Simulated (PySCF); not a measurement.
Isomers of C4H5F3, one conformer each. Computed, not measured: core-valence-separated Tamm–Dancoff BHandHLYP/aug-pcX-1 (pcseg-1 on H) in PySCF, non-relativistic, gas phase, PBE0-D3(BJ)/def2-SVP geometry. BHandHLYP without relativity tends to put these K edges a few eV too low, so spacings mean more than positions.

P. `FC(F)(F)C1CC1`
Q. `C[C@]1(F)CC1(F)F`

Main lines, eV (oscillator strength):
1. C K: 285.8 (0.009), 286.2 (0.018), 286.4 (0.017), 286.5 (0.029), 286.6 (0.033); F K: 685.5 (0.033), 686.4 (0.029), 686.6 (0.030), 687.0 (0.005), 687.5 (0.008)
2. C K: 286.1 (0.025), 286.3 (0.021), 286.5 (0.036), 286.7 (0.085), 287.1 (0.039); F K: 687.2 (0.022), 687.3 (0.039), 687.8 (0.043), 688.0 (0.019), 688.4 (0.009)
Listed: the first five lines at most of each edge with a tenth or more of its strongest line's intensity; roots within 0.03 eV on the same or equivalent atoms are summed. Only the lowest roots were sought, and the top ones are left out.

**Question.** Which spectrum belongs to which isomer?

**Answer.** 1 = Q, 2 = P.
- P: first C line listed at 286.1 eV, hole on the three-membered-ring carbon; first F line listed at 687.2 eV, hole on the fluorine of a CF3 group.
- Q: first C line listed at 285.8 eV, hole on the methyl carbon; first F line listed at 685.5 eV, hole on the alkyl fluorine.

**Question.** What are the ground-state energies of the isomers at BHandHLYP/aug-pcX-1 (pcseg-1 on H), relative to the lowest?

**Answer.** P 0.0, Q 87.1 kJ/mol (electronic energies on these geometries, no dispersion or zero-point terms).

Cost: of two timed runs behind this (inputs of 12 atoms), the shorter took 15 s of wall time and the longer 21 s, on one thread of AMD EPYC 9R14 or Intel Xeon Platinum 8581C. The hosts were shared, so the times are rough.
